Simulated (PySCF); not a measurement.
Finite-field polarisability of P+ (phosphorus, charge +1)

[Ne] 3s2 3p2, high-spin 3P determinant. Calculation: PySCF 2.14, in aug-cc-pV(D+d)Z (5s4p3d, 32 functions); no relativity, point nucleus. Frozen: [Ne]. Energy changes in a uniform field (μhartree):

```
axis  F (au)        HF       MP2      CCSD   CCSD(T)
   x  0.0038  -102.576   -97.822   -96.043   -96.177
   x  0.0076  -410.318  -391.312  -384.193  -384.731
   y  0.0037  -101.264   -97.657   -95.601   -95.685
   y  0.0074  -405.156  -390.736  -382.513  -382.849
```

By symmetry the remaining axis equals y.

**Question.** Derive α along x at CCSD(T) from the two fields.

**Answer.** With ΔE = −αF²/2 − γF⁴/24, α = −(16 ΔE(F) − ΔE(2F))/(6F²) = 13.32 bohr³.

**Question.** And the mean polarisability at each level?

**Answer.** The components xx, yy, zz at CCSD(T) are 13.32, 13.98, 13.98, the third axis being equal by symmetry to one of the two computed. Means: HF 14.60, MP2 14.03, CCSD 13.74, CCSD(T) 13.76 bohr³.
